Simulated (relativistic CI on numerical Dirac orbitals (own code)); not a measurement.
# Level scheme of U XL

Computed by Dirac-Coulomb-Breit CI, separate exchange-only KLI orbitals for each configuration, model QED, unscaled Slater integrals (own radial code, finite nucleus).

CI space (outside the closed core [Ar] 3d10): 4s²4p⁶4d¹⁰4f⁷, 4s²4p⁶4d⁹4f⁸, 4s²4p⁶4d¹⁰4f⁶5s, 4s²4p⁵4d¹⁰4f⁸, 4s²4p⁶4d¹⁰4f⁶5p, 4s²4p⁶4d¹⁰4f⁵5s², 4s4p⁶4d¹⁰4f⁸, 4s²4p⁶4d¹⁰4f⁶6s, 4p⁶4d¹⁰4f⁹, 4p⁶4d¹⁰4f⁷5s². Levels of other configurations are missing.

The lowest level is 4s²4p⁶4d¹⁰4f⁷ ⁶P°7/2, with 28 % of that term; Hund's rules for 4s²4p⁶4d¹⁰4f⁷ give ⁸S° with J = 7/2, of which the calculation keeps J, while another term leads.

```tsv
No.	Configuration	Term	J	E (eV)	%	jj configuration (%)
1	4s²4p⁶4d¹⁰4f⁷	⁶P°	7/2	0.0000	28	4f7/2 (59)
2	4s²4p⁶4d¹⁰4f⁷	⁸S°	7/2	8.0421	27	4f5/2^5 4f7/2^2 (40)
3	4s²4p⁶4d¹⁰4f⁷	⁶D°	5/2	13.8117	21	4f5/2^5 4f7/2^2 (85)
4	4s²4p⁶4d¹⁰4f⁷	⁴H°	9/2	14.2762	23	4f5/2^5 4f7/2^2 (93)
5	4s²4p⁶4d¹⁰4f⁷	⁴K°	17/2	15.7343	32	4f5/2^5 4f7/2^2 (87)
6	4s²4p⁶4d¹⁰4f⁷	⁴H°	7/2	16.0256	18	4f5/2^5 4f7/2^2 (61)
7	4s²4p⁶4d¹⁰4f⁷	⁶P°	3/2	17.3134	33	4f5/2^5 4f7/2^2 (63)
8	4s²4p⁶4d¹⁰4f⁷	⁶I°	11/2	17.3332	24	4f5/2^5 4f7/2^2 (80)
9	4s²4p⁶4d¹⁰4f⁷	⁶I°	13/2	18.1102	23	4f5/2^5 4f7/2^2 (81)
10	4s²4p⁶4d¹⁰4f⁷	⁶F°	9/2	19.3241	16	4f5/2^5 4f7/2^2 (74)
11	4s²4p⁶4d¹⁰4f⁷	⁶I°	15/2	19.6597	35	4f5/2^5 4f7/2^2 (63)
12	4s²4p⁶4d¹⁰4f⁷	⁴D°	7/2	20.7932	25	4f5/2^5 4f7/2^2 (52)
13	4s²4p⁶4d¹⁰4f⁷	⁶D°	5/2	21.7651	20	4f5/2^5 4f7/2^2 (62)
14	4s²4p⁶4d¹⁰4f⁷	⁶G°	11/2	22.3165	25	4f5/2^5 4f7/2^2 (75)
15	4s²4p⁶4d¹⁰4f⁷	⁶H°	13/2	24.1160	21	4f5/2^5 4f7/2^2 (74)
16	4s²4p⁶4d¹⁰4f⁷	⁶D°	9/2	24.1592	26	4f5/2^4 4f7/2^3 (77)
17	4s²4p⁶4d¹⁰4f⁷	⁴D°	3/2	24.4814	30	4f5/2^5 4f7/2^2 (57)
18	4s²4p⁶4d¹⁰4f⁷	⁴G°	7/2	24.6743	19	4f5/2^5 4f7/2^2 (57)
19	4s²4p⁶4d¹⁰4f⁷	⁶I°	17/2	25.2042	35	4f5/2^4 4f7/2^3 (83)
20	4s²4p⁶4d¹⁰4f⁷	⁶P°	5/2	25.8086	38	4f5/2^4 4f7/2^3 (65)
21	4s²4p⁶4d¹⁰4f⁷	⁶I°	11/2	26.0864	36	4f5/2^4 4f7/2^3 (75)
22	4s²4p⁶4d¹⁰4f⁷	⁶D°	7/2	26.4875	19	4f5/2^4 4f7/2^3 (60)
23	4s²4p⁶4d¹⁰4f⁷	⁴D°	1/2	26.5471	47	4f5/2^5 4f7/2^2 (52)
24	4s²4p⁶4d¹⁰4f⁷	⁶I°	13/2	27.1027	40	4f5/2^4 4f7/2^3 (65)
25	4s²4p⁶4d¹⁰4f⁷	⁶D°	3/2	27.5561	24	4f5/2^4 4f7/2^3 (80)
26	4s²4p⁶4d¹⁰4f⁷	⁴G°	9/2	27.7595	22	4f5/2^5 4f7/2^2 (63)
27	4s²4p⁶4d¹⁰4f⁷	⁶D°	1/2	27.8788	46	4f5/2^4 4f7/2^3 (68)
28	4s²4p⁶4d¹⁰4f⁷	⁶I°	15/2	28.0473	28	4f5/2^4 4f7/2^3 (57)
29	4s²4p⁶4d¹⁰4f⁷	⁴N°	19/2	28.9197	36	4f5/2^4 4f7/2^3 (97)
30	4s²4p⁶4d¹⁰4f⁷	⁴N°	23/2	29.0776	42	4f5/2^4 4f7/2^3 (97)
31	4s²4p⁶4d¹⁰4f⁷	⁴G°	9/2	29.6586	21	4f5/2^4 4f7/2^3 (79)
32	4s²4p⁶4d¹⁰4f⁷	⁴H°	13/2	29.7438	28	4f5/2^4 4f7/2^3 (94)
33	4s²4p⁶4d¹⁰4f⁷	²F°	5/2	30.1422	27	4f5/2^4 4f7/2^3 (58)
34	4s²4p⁶4d¹⁰4f⁷	⁶G°	7/2	30.3539	32	4f5/2^4 4f7/2^3 (87)
35	4s²4p⁶4d¹⁰4f⁷	⁴K°	11/2	30.4850	27	4f5/2^4 4f7/2^3 (91)
36	4s²4p⁶4d¹⁰4f⁷	⁴N°	21/2	31.0513	43	4f5/2^4 4f7/2^3 (90)
37	4s²4p⁶4d¹⁰4f⁷	⁴L°	15/2	31.2634	41	4f5/2^4 4f7/2^3 (85)
38	4s²4p⁶4d¹⁰4f⁷	²P°	3/2	31.4494	23	4f5/2^4 4f7/2^3 (46)
39	4s²4p⁶4d¹⁰4f⁷	⁴H°	11/2	31.8006	35	4f5/2^4 4f7/2^3 (93)
40	4s²4p⁶4d¹⁰4f⁷	⁶H°	5/2	32.0122	21	4f5/2^4 4f7/2^3 (69)
41	4s²4p⁶4d¹⁰4f⁷	⁶G°	9/2	32.4005	22	4f5/2^4 4f7/2^3 (83)
42	4s²4p⁶4d¹⁰4f⁷	⁶F°	5/2	32.9265	31	4f5/2^4 4f7/2^3 (71)
43	4s²4p⁶4d¹⁰4f⁷	²I°	11/2	33.2890	23	4f5/2^4 4f7/2^3 (82)
44	4s²4p⁶4d¹⁰4f⁷	⁴G°	7/2	33.3894	34	4f5/2^4 4f7/2^3 (81)
45	4s²4p⁶4d¹⁰4f⁷	²G°	7/2	33.4718	18	4f5/2^3 4f7/2^4 (50)
46	4s²4p⁶4d¹⁰4f⁷	²K°	15/2	33.5774	23	4f5/2^4 4f7/2^3 (94)
47	4s²4p⁶4d¹⁰4f⁷	⁴I°	15/2	33.7952	30	4f5/2^4 4f7/2^3 (92)
48	4s²4p⁶4d¹⁰4f⁷	⁴I°	13/2	33.8813	21	4f5/2^4 4f7/2^3 (83)
49	4s²4p⁶4d¹⁰4f⁷	⁶F°	3/2	33.9324	37	4f5/2^4 4f7/2^3 (72)
50	4s²4p⁶4d¹⁰4f⁷	⁴L°	17/2	34.0446	30	4f5/2^4 4f7/2^3 (76)
51	4s²4p⁶4d¹⁰4f⁷	²H°	9/2	34.2911	30	4f5/2^4 4f7/2^3 (86)
52	4s²4p⁶4d¹⁰4f⁷	⁴L°	19/2	34.6530	27	4f5/2^4 4f7/2^3 (91)
53	4s²4p⁶4d¹⁰4f⁷	²I°	13/2	34.9832	35	4f5/2^4 4f7/2^3 (92)
54	4s²4p⁶4d¹⁰4f⁷	⁴H°	11/2	35.0820	27	4f5/2^4 4f7/2^3 (81)
55	4s²4p⁶4d¹⁰4f⁷	⁴H°	9/2	35.1025	26	4f5/2^4 4f7/2^3 (87)
56	4s²4p⁶4d¹⁰4f⁷	⁴L°	17/2	35.2658	31	4f5/2^4 4f7/2^3 (91)
57	4s²4p⁶4d¹⁰4f⁷	⁶G°	7/2	35.2846	18	4f5/2^4 4f7/2^3 (74)
58	4s²4p⁶4d¹⁰4f⁷	⁴H°	13/2	35.4454	18	4f5/2^4 4f7/2^3 (79)
59	4s²4p⁶4d¹⁰4f⁷	⁴D°	1/2	35.6088	75	4f5/2^4 4f7/2^3 (69)
60	4s²4p⁶4d¹⁰4f⁷	⁴D°	3/2	35.7146	49	4f5/2^4 4f7/2^3 (55)
61	4s²4p⁶4d¹⁰4f⁷	⁴H°	7/2	36.3026	23	4f5/2^4 4f7/2^3 (71)
62	4s²4p⁶4d¹⁰4f⁷	⁴G°	9/2	36.4927	30	4f5/2^3 4f7/2^4 (76)
63	4s²4p⁶4d¹⁰4f⁷	⁴G°	5/2	36.5881	41	4f5/2^4 4f7/2^3 (70)
64	4s²4p⁶4d¹⁰4f⁷	⁴K°	11/2	37.2226	19	4f5/2^4 4f7/2^3 (69)
65	4s²4p⁶4d¹⁰4f⁷	⁴D°	5/2	37.8766	41	4f5/2^4 4f7/2^3 (87)
66	4s²4p⁶4d¹⁰4f⁷	⁴G°	7/2	37.8925	27	4f5/2^4 4f7/2^3 (69)
67	4s²4p⁶4d¹⁰4f⁷	²L°	17/2	38.0160	26	4f5/2^3 4f7/2^4 (50)
68	4s²4p⁶4d¹⁰4f⁷	²I°	13/2	38.1625	21	4f5/2^4 4f7/2^3 (75)
69	4s²4p⁶4d¹⁰4f⁷	⁴L°	19/2	38.3413	46	4f5/2^3 4f7/2^4 (58)
70	4s²4p⁶4d¹⁰4f⁷	⁴G°	11/2	38.4159	23	4f5/2^3 4f7/2^4 (69)
```

Energies count from the lowest computed level; ° marks odd parity. Filled j subshells are mostly left out of the jj labels.

The mean weight of the leading LS term, summed over parents, in these 70 levels is 29 %, and that of the leading jj configuration (from the same eigenvectors) 74 %, so the LS labels are nominal.

At this charge energies of transitions that change n are usually good to better than 1 %, and those within a shell (Δn = 0) to a few per cent. Terms inside the open d or f shell come out too wide with unscaled integrals, by 10 to 20 % near the neutral atom and by less at high charge.

LS names give the leading component of a level, which can be under half, so a name can repeat, a term be missing and a line seem to break the LS rules.

The calculation behind this took 14 s on one thread (processor not recorded).
